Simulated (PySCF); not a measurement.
H$_{9}$Si$_{4}$, charge +1, singlet, at a GFN2-xTB geometry (a state made from the parent by changing its charge); SVWN5/6-31G in PySCF.

The PySCF input:
```python
from pyscf import gto, scf, dft

mol = gto.Mole()
mol.atom = '''
    Si    3.03702902    1.31239120   -0.19925029
    Si    0.84509366    0.39877702   -0.35013672
    Si   -0.93482766   -0.58266511    0.87048145
    Si   -2.92199463   -1.12710971   -0.29503311
    H     3.67388131    1.35043424   -1.52102449
    H     3.78758058    0.44738531    0.71649566
    H     2.87759956    2.66315328    0.34979423
    H     0.45498205    0.49349356   -1.76963869
    H    -0.21494122   -1.71375730    1.48899980
    H    -1.06921488    0.40776614    1.95713409
    H    -3.85488053   -1.75467182    0.63511184
    H    -3.45839870    0.12027811   -0.83976795
    H    -2.55081353   -2.03358904   -1.38196322
'''
mol.basis = '6-31g'
mol.charge = 1
mol.verbose = 4
mol.build()

mf = dft.RKS(mol)
mf.xc = 'lda,vwn'
mf.kernel()
```

What the program printed (banner, timings and long lists left out):

```
PySCF version 2.14.0

[INPUT] verbose = 4
[INPUT] num. atoms = 13
[INPUT] num. electrons = 64
[INPUT] charge = 1
[INPUT] spin (= nelec alpha-beta = 2S) = 0
[INPUT] symmetry False subgroup None
[INPUT] Mole.unit = angstrom
[INPUT] Symbol           X                Y                Z      unit          X                Y                Z       unit  Magmom
[INPUT]  1 Si     3.037029020000   1.312391200000  -0.199250290000 AA    5.739153080156   2.480059936289  -0.376528478340 Bohr   0.0
[INPUT]  2 Si     0.845093660000   0.398777020000  -0.350136720000 AA    1.596995567006   0.753579352570  -0.661662506954 Bohr   0.0
[INPUT]  3 Si    -0.934827660000  -0.582665110000   0.870481450000 AA   -1.766568251068  -1.101077480240   1.644971537014 Bohr   0.0
[INPUT]  4 Si    -2.921994630000  -1.127109710000  -0.295033110000 AA   -5.521769588150  -2.129928664238  -0.557531775579 Bohr   0.0
[INPUT]  5 H      3.673881310000   1.350434240000  -1.521024490000 AA    6.942629490058   2.551950862835  -2.874319714856 Bohr   0.0
[INPUT]  6 H      3.787580580000   0.447385310000   0.716495660000 AA    7.157489970921   0.845435708054   1.353980566839 Bohr   0.0
[INPUT]  7 H      2.877599560000   2.663153280000   0.349794230000 AA    5.437875064569   5.032630326937   0.661015294653 Bohr   0.0
[INPUT]  8 H      0.454982050000   0.493493560000  -1.769638690000 AA    0.859791466093   0.932567672637  -3.344132463534 Bohr   0.0
[INPUT]  9 H     -0.214941220000  -1.713757300000   1.488999800000 AA   -0.406180038680  -3.238531940974   2.813801821532 Bohr   0.0
[INPUT] 10 H     -1.069214880000   0.407766140000   1.957134090000 AA   -2.020523291510   0.770566327471   3.698447419150 Bohr   0.0
[INPUT] 11 H     -3.854880530000  -1.754671820000   0.635111840000 AA   -7.284668444618  -3.315849178292   1.200187436069 Bohr   0.0
[INPUT] 12 H     -3.458398700000   0.120278110000  -0.839767950000 AA   -6.535426372552   0.227292686680  -1.586931433687 Bohr   0.0
[INPUT] 13 H     -2.550813530000  -2.033589040000  -1.381963220000 AA   -4.820338966535  -3.842926335517  -2.611532000022 Bohr   0.0

nuclear repulsion = 294.525187733684
number of shells = 46
number of NR pGTOs = 220
number of NR cGTOs = 70
basis = 6-31g
ecp = {}

******** <class 'pyscf.dft.rks.RKS'> ********
method = RKS
initial guess = minao
damping factor = 0
level_shift factor = 0
DIIS = <class 'pyscf.scf.diis.CDIIS'>
diis_start_cycle = 1
diis_space = 8
diis_damp = 0
SCF conv_tol = 1e-09
SCF conv_tol_grad = None
SCF max_cycles = 50
direct_scf = True
direct_scf_tol = 1e-13
XC library pyscf.dft.libxc version 7.1.2
    S. Lehtola, C. Steigemann, M. J. T. Oliveira, and M. A. L. Marques,  SoftwareX 7, 1–5 (2018)
XC functionals = lda,vwn
    P. A. M. Dirac,  Math. Proc. Cambridge Philos. Soc. 26, 376 (1930)
    F. Bloch,  Z. Phys. 57, 545 (1929)
    S. H. Vosko, L. Wilk, and M. Nusair,  Can. J. Phys. 58, 1200 (1980)
radial grids:
    Treutler-Ahlrichs [JCP 102, 346 (1995); DOI:10.1063/1.469408] (M4) radial grids

becke partition: Becke, JCP 88, 2547 (1988); DOI:10.1063/1.454033
pruning grids: <function nwchem_prune>
grids dens level: 3
symmetrized grids: False
atomic radii adjust function: <function treutler_atomic_radii_adjust>
small_rho_cutoff = 0
Set gradient conv threshold to 3.16228e-05
Initial guess from minao.
tot grids = 164992
init E= -1158.26732211027
  HOMO = -0.288175432290005  LUMO = -0.161283148549  gap/eV = 3.45291
cycle= 1 E= -1158.1399270181  delta_E= 0.127  |g|= 0.238  |ddm|= 3.03
  HOMO = -0.436963244522195  LUMO = -0.416135501764295  gap/eV = 0.56675
cycle= 2 E= -1158.06382724878  delta_E= 0.0761  |g|= 0.443  |ddm|= 1.36
  HOMO = -0.437009301392535  LUMO = -0.353368642017883  gap/eV = 2.27598
cycle= 3 E= -1158.16957503505  delta_E= -0.106  |g|= 0.0456  |ddm|= 0.884
  HOMO = -0.429007125053622  LUMO = -0.353370352349302  gap/eV = 2.05818
cycle= 4 E= -1158.17050898417  delta_E= -0.000934  |g|= 0.0206  |ddm|= 0.154
  HOMO = -0.431652985059788  LUMO = -0.353939866392111  gap/eV = 2.11468
cycle= 5 E= -1158.17071714314  delta_E= -0.000208  |g|= 0.00557  |ddm|= 0.0524
  HOMO = -0.431400785283028  LUMO = -0.353981047341149  gap/eV = 2.10670
cycle= 6 E= -1158.17073188897  delta_E= -1.47e-05  |g|= 0.000831  |ddm|= 0.0128
  HOMO = -0.431463328194701  LUMO = -0.353989110075577  gap/eV = 2.10818
cycle= 7 E= -1158.17073222204  delta_E= -3.33e-07  |g|= 0.000202  |ddm|= 0.0021
  HOMO = -0.431449949018515  LUMO = -0.353977861682041  gap/eV = 2.10812
cycle= 8 E= -1158.17073224191  delta_E= -1.99e-08  |g|= 3.66e-05  |ddm|= 0.000455
  HOMO = -0.431453707296579  LUMO = -0.353973329240629  gap/eV = 2.10835
cycle= 9 E= -1158.17073224265  delta_E= -7.39e-10  |g|= 8.32e-06  |ddm|= 0.000117
  HOMO = -0.431452580192341  LUMO = -0.353972515677051  gap/eV = 2.10834
Extra cycle  E= -1158.17073224264  delta_E= 7.96e-12  |g|= 9.64e-06  |ddm|= 4.72e-05
converged SCF energy = -1158.17073224264
```
